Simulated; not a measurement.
Results of a calculation; reference values are marked as such.
Cm79+, 17 electrons, occupied as [Ne] 3s2 3p5.

Level of theory: scalar-relativistic Kohn-Sham, PBE, spin-unpolarised, spherical densities, point nucleus (a radial shooting solver on a logarithmic mesh with Libxc functionals).

Energy parts (hartree):
part                       energy
total                 -23141.9311
kinetic                29198.6821
electron-nucleus      -54029.0785
Hartree                 1932.0093
exchange-correlation    -243.5440

Orbitals (lengths in bohr, moments of r in powers of bohr; r(max) is where P^2 peaks):
| orbital | occ. | eigenvalue (hartree) | <r^2> | <r> | <r^4> | r(max) |
|---|---|---|---|---|---|---|
| 1s | 2 | -5007.214 | 0.0002307 | 0.01277 | 1.545e-07 | 0.007485 |
| 2s | 2 | -1160.251 | 0.003373 | 0.05321 | 0.00001992 | 0.04494 |
| 2p | 6 | -995.6975 | 0.003074 | 0.05011 | 0.00001871 | 0.03888 |
| 3s | 2 | -458.1872 | 0.01960 | 0.1309 | 0.0005675 | 0.1236 |
| 3p | 5 | -411.1824 | 0.02064 | 0.1335 | 0.0006487 | 0.1259 |

The highest occupied level is 3p at -11188.8 eV. For comparison, the ionisation energy in NIST's Atomic Spectra Database is 10920 eV (theoretical). In exact Kohn-Sham theory the highest level is minus the ionisation energy, but local and semilocal functionals leave it too shallow, through self-interaction and a potential that decays too fast; potentials with the right tail come closer. The density falls to 0.001 e/bohr^3 at r = 0.44 bohr.

Beside tabulated values, note that spin-unpolarised runs miss the spin-polarisation part of the exchange energy of open shells, and scalar-relativistic runs lack spin-orbit coupling.

The run behind this took 0.08 s (wall time) on one thread (processor not recorded).
